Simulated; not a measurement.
Isolated molecules relaxed with PBE0-D4/def2-TZVP; ΔE leaves out vibrations. CCSD(T)/CBS is the MP2 limit (def2-TZVPP, def2-QZVPP) plus CCSD(T) − MP2 in def2-TZVPP, frozen cores. This one scheme is used for every species. DFT in def2-TZVPP. B3LYP here is the variant with VWN-RPA as its local correlation; programs differ in this. HSE06 is defined as in plane-wave codes. Each species was taken in one conformer, which may not be the lowest.

`OC(O)(Cl)[SiH2]Cl` → `OC(O)Cl` + `[SiH]Cl`  (silylene formation by 1,1-elimination)

```
             level  ΔE (kJ/mol)  difference from CCSD(T)/CBS
            PBE-D4        179.2                         -0.9
          B3LYP-D4        173.2                         -6.9
          HSE06-D4        186.4                          6.3
          BHLYP-D4        182.4                          2.3
           r2SCANh        193.0                         12.9
             BHLYP        165.2                        -14.9
      MP2/def2-SVP        189.1                          9.0
     CCSD/def2-SVP        164.4                        -15.7
  CCSD(T)/def2-SVP        168.5                        -11.6
CCSD(T)/def2-TZVPP        172.9                         -7.2
       CCSD(T)/CBS        180.1                            0
```

Largest T1 diagnostic among the species: 0.013.

Leaving LDA and LC-ωPBE aside and taking each functional with its dispersion term where it has one, the values, not all of them listed here, spread over 32.3 kJ/mol, from BLYP-D4 to r2SCAN0-D4. LDA lies +39.9 kJ/mol from PBE without D4. From PBE to PBE0 (25 % exact exchange), in def2-TZVPP and without D4, ΔE moves by +9.3 kJ/mol.

CCSD(T)/CBS has its own doubt, a few kJ/mol and more with outer-core shells, so smaller differences from it don't rank the levels.

Wall-clock times of runs on species here (3 to 10 atoms): BLYP-D4/def2-TZVPP single point (3 runs), 1.2 to 3.1 s each; PBE-D4/def2-TZVPP single point (3 runs), 1.2 to 3.7 s each; LC-wPBE/def2-TZVPP single point (3 runs), 1.9 to 3.9 s each; r2SCAN0-D4/def2-TZVPP single point (3 runs), 2.3 to 9 s each; MP2/def2-QZVPP single point (2 runs), 12 to 33 s each; PBE0-D4/def2-TZVP vibrational analysis (3 runs), 11 s to 4.2 min each. They ran on 2 to 4 threads of Arm Neoverse V2 (where recorded). Some hosts were shared, so the times are rough. The program was a development build.
